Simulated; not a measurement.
Born–Oppenheimer molecular dynamics of AlF₃H₅N (10 atoms, charge 0, multiplicity 1). It starts at the highest image of a converged band. Of that band: A vibrational analysis at the climbing image gives one clearly imaginary mode, 585i cm⁻¹, and a faint second one (12i cm⁻¹) that may be numerical noise or a soft torsion: probably a first-order saddle point.

All numbers below come from RKS r2SCAN-D4/def2-SVP.

```
ensemble                      : NVE (velocity Verlet)
time step                     : 0.5 fs
steps asked                   : 200
starting velocities drawn for : 100 K
seed                          : 9276
```

Frames 0.5 fs apart, positions in Å, forces in eV/Å.

Velocities at 15.0 fs (Å/ps):

```
Al 0.48 -1.00 0.59
H -10.43 -2.08 -3.07
F -1.16 0.27 2.10
F -1.80 -1.81 -0.53
H 6.71 9.87 6.07
N 0.53 0.96 0.57
H -2.33 2.42 3.48
F 1.92 1.59 -2.57
H -1.97 1.08 -4.48
H 7.44 1.39 -6.88
```

```xyz
10
Properties=species:S:1:pos:R:3:forces:R:3 time_fs=15.0 energy_less_start_eV=0.051 T=50
Al -0.560 -0.601 0.663 -0.14 -0.22 0.23
H 1.205 -0.910 0.845 0.20 -0.22 0.20
F -1.048 -2.144 0.287 0.07 0.00 -0.04
F -0.961 0.034 2.147 0.11 0.02 -0.07
H 0.775 0.872 -0.780 -0.29 -0.21 -0.26
N -0.567 0.623 -0.710 -0.62 0.07 -0.40
H 1.523 -0.341 0.321 -0.27 0.10 -0.07
F 1.812 0.734 -0.662 0.81 0.13 0.09
H -0.971 0.303 -1.602 0.27 0.07 0.27
H -1.066 1.475 -0.467 -0.13 0.26 0.05
10
Properties=species:S:1:pos:R:3:forces:R:3 time_fs=15.5 energy_less_start_eV=0.055 T=47
Al -0.559 -0.601 0.663 -0.17 -0.19 0.21
H 1.200 -0.911 0.844 0.24 -0.19 0.18
F -1.048 -2.144 0.288 0.06 -0.02 -0.05
F -0.961 0.033 2.147 0.11 0.03 -0.06
H 0.778 0.877 -0.778 -0.31 -0.23 -0.28
N -0.566 0.623 -0.710 -0.60 -0.03 -0.48
H 1.522 -0.339 0.323 -0.28 0.08 -0.06
F 1.813 0.735 -0.663 0.82 0.13 0.11
H -0.971 0.304 -1.604 0.31 0.09 0.35
H -1.062 1.476 -0.471 -0.18 0.33 0.08
10
Properties=species:S:1:pos:R:3:forces:R:3 time_fs=16.0 energy_less_start_eV=0.058 T=44
Al -0.559 -0.602 0.663 -0.20 -0.15 0.18
H 1.196 -0.913 0.843 0.28 -0.16 0.16
F -1.049 -2.143 0.289 0.06 -0.04 -0.06
F -0.962 0.032 2.147 0.11 0.03 -0.04
H 0.780 0.881 -0.776 -0.33 -0.25 -0.29
N -0.566 0.624 -0.710 -0.59 -0.07 -0.52
H 1.519 -0.338 0.325 -0.29 0.05 -0.05
F 1.814 0.736 -0.664 0.83 0.13 0.13
H -0.971 0.304 -1.605 0.33 0.10 0.38
H -1.059 1.478 -0.474 -0.22 0.37 0.10
10
Properties=species:S:1:pos:R:3:forces:R:3 time_fs=16.5 energy_less_start_eV=0.059 T=43
Al -0.559 -0.602 0.664 -0.22 -0.12 0.16
H 1.192 -0.915 0.843 0.32 -0.13 0.14
F -1.049 -2.143 0.290 0.06 -0.05 -0.06
F -0.963 0.031 2.147 0.11 0.04 -0.03
H 0.781 0.885 -0.774 -0.33 -0.27 -0.30
N -0.566 0.624 -0.710 -0.56 -0.07 -0.50
H 1.516 -0.336 0.326 -0.29 0.02 -0.03
F 1.815 0.737 -0.666 0.81 0.12 0.15
H -0.970 0.305 -1.605 0.33 0.09 0.37
H -1.056 1.480 -0.477 -0.23 0.36 0.11
10
Properties=species:S:1:pos:R:3:forces:R:3 time_fs=17.0 energy_less_start_eV=0.058 T=45
Al -0.559 -0.603 0.664 -0.23 -0.09 0.14
H 1.189 -0.918 0.843 0.35 -0.09 0.11
F -1.050 -2.143 0.291 0.05 -0.07 -0.07
F -0.964 0.030 2.146 0.10 0.04 -0.01
H 0.782 0.887 -0.774 -0.32 -0.29 -0.31
N -0.566 0.625 -0.710 -0.54 0.00 -0.43
H 1.513 -0.335 0.327 -0.29 -0.01 -0.02
F 1.817 0.737 -0.667 0.78 0.12 0.17
H -0.969 0.307 -1.605 0.31 0.07 0.31
H -1.054 1.484 -0.480 -0.21 0.32 0.11
10
Properties=species:S:1:pos:R:3:forces:R:3 time_fs=17.5 energy_less_start_eV=0.055 T=47
Al -0.559 -0.603 0.665 -0.24 -0.06 0.12
H 1.187 -0.920 0.843 0.37 -0.06 0.09
F -1.050 -2.143 0.292 0.05 -0.09 -0.08
F -0.965 0.029 2.146 0.10 0.05 0.00
H 0.782 0.890 -0.774 -0.29 -0.31 -0.31
N -0.567 0.625 -0.710 -0.52 0.10 -0.31
H 1.509 -0.333 0.329 -0.28 -0.03 -0.01
F 1.818 0.738 -0.668 0.73 0.11 0.18
H -0.966 0.308 -1.603 0.27 0.04 0.22
H -1.053 1.488 -0.482 -0.17 0.24 0.10
10
Properties=species:S:1:pos:R:3:forces:R:3 time_fs=18.0 energy_less_start_eV=0.051 T=51
Al -0.558 -0.604 0.665 -0.25 -0.03 0.10
H 1.186 -0.923 0.843 0.38 -0.03 0.07
F -1.051 -2.143 0.293 0.05 -0.10 -0.08
F -0.966 0.028 2.146 0.10 0.06 0.01
H 0.781 0.891 -0.775 -0.26 -0.32 -0.30
N -0.567 0.625 -0.710 -0.49 0.24 -0.16
H 1.504 -0.331 0.330 -0.27 -0.05 0.00
F 1.820 0.739 -0.669 0.67 0.11 0.20
H -0.963 0.310 -1.601 0.21 -0.01 0.09
H -1.052 1.493 -0.484 -0.12 0.13 0.08
10
Properties=species:S:1:pos:R:3:forces:R:3 time_fs=18.5 energy_less_start_eV=0.048 T=54
Al -0.558 -0.605 0.665 -0.25 0.00 0.08
H 1.185 -0.926 0.844 0.37 0.00 0.05
F -1.051 -2.143 0.294 0.04 -0.12 -0.09
F -0.967 0.027 2.145 0.10 0.06 0.03
H 0.780 0.892 -0.776 -0.22 -0.33 -0.29
N -0.567 0.626 -0.710 -0.46 0.40 0.02
H 1.498 -0.330 0.331 -0.24 -0.07 0.00
F 1.821 0.740 -0.670 0.59 0.10 0.20
H -0.960 0.311 -1.599 0.14 -0.05 -0.05
H -1.051 1.498 -0.486 -0.06 0.01 0.06
10
Properties=species:S:1:pos:R:3:forces:R:3 time_fs=19.0 energy_less_start_eV=0.045 T=57
Al -0.558 -0.605 0.666 -0.25 0.03 0.07
H 1.186 -0.929 0.844 0.36 0.02 0.04
F -1.052 -2.143 0.295 0.04 -0.13 -0.10
F -0.967 0.026 2.145 0.10 0.07 0.04
H 0.778 0.892 -0.778 -0.17 -0.33 -0.28
N -0.568 0.627 -0.710 -0.43 0.55 0.19
H 1.492 -0.329 0.332 -0.21 -0.08 0.00
F 1.823 0.741 -0.672 0.51 0.09 0.21
H -0.956 0.313 -1.597 0.07 -0.10 -0.20
H -1.050 1.504 -0.488 0.00 -0.11 0.03
10
Properties=species:S:1:pos:R:3:forces:R:3 time_fs=19.5 energy_less_start_eV=0.042 T=60
Al -0.558 -0.606 0.666 -0.25 0.05 0.05
H 1.187 -0.932 0.845 0.34 0.03 0.03
F -1.052 -2.143 0.296 0.04 -0.14 -0.10
F -0.968 0.026 2.145 0.10 0.08 0.05
H 0.776 0.891 -0.781 -0.12 -0.34 -0.26
N -0.568 0.627 -0.710 -0.39 0.68 0.34
H 1.486 -0.328 0.334 -0.17 -0.08 -0.01
F 1.825 0.742 -0.673 0.42 0.09 0.21
H -0.952 0.314 -1.595 0.00 -0.15 -0.33
H -1.049 1.508 -0.490 0.05 -0.22 0.01
10
Properties=species:S:1:pos:R:3:forces:R:3 time_fs=20.0 energy_less_start_eV=0.039 T=62
Al -0.558 -0.606 0.666 -0.24 0.08 0.04
H 1.190 -0.935 0.846 0.30 0.04 0.03
F -1.053 -2.143 0.297 0.04 -0.16 -0.11
F -0.969 0.025 2.145 0.09 0.08 0.07
H 0.773 0.889 -0.785 -0.07 -0.33 -0.23
N -0.569 0.628 -0.710 -0.36 0.77 0.46
H 1.478 -0.327 0.335 -0.12 -0.08 -0.02
F 1.826 0.743 -0.674 0.32 0.08 0.21
H -0.948 0.315 -1.595 -0.05 -0.18 -0.43
H -1.048 1.513 -0.492 0.09 -0.30 -0.01
10
Properties=species:S:1:pos:R:3:forces:R:3 time_fs=20.5 energy_less_start_eV=0.037 T=65
Al -0.558 -0.607 0.667 -0.24 0.10 0.03
H 1.192 -0.937 0.846 0.26 0.04 0.03
F -1.053 -2.143 0.298 0.03 -0.17 -0.12
F -0.970 0.024 2.144 0.09 0.09 0.08
H 0.770 0.887 -0.789 -0.01 -0.32 -0.21
N -0.569 0.629 -0.710 -0.32 0.80 0.51
H 1.471 -0.326 0.336 -0.07 -0.08 -0.03
F 1.828 0.744 -0.675 0.23 0.07 0.20
H -0.944 0.315 -1.595 -0.09 -0.19 -0.48
H -1.047 1.517 -0.493 0.11 -0.35 -0.02
```

Of the whole run (100 fs, mean temperature of the second half 82 K): The conserved energy stayed within 0.047 meV per atom of its start (net change -0.013 meV per atom), so the integration is sound. A run of 0.1 ps of so small a system gives no equilibrium averages. The orbitals stay closed-shell, which can raise the energy where a bond breaks towards radicals; this wasn't checked here.

Time of the run: 4.3 min on 2 threads of Intel(R) Xeon(R) 6975P-C (Granite Rapids), on a shared host, peak memory 0.17 GiB.
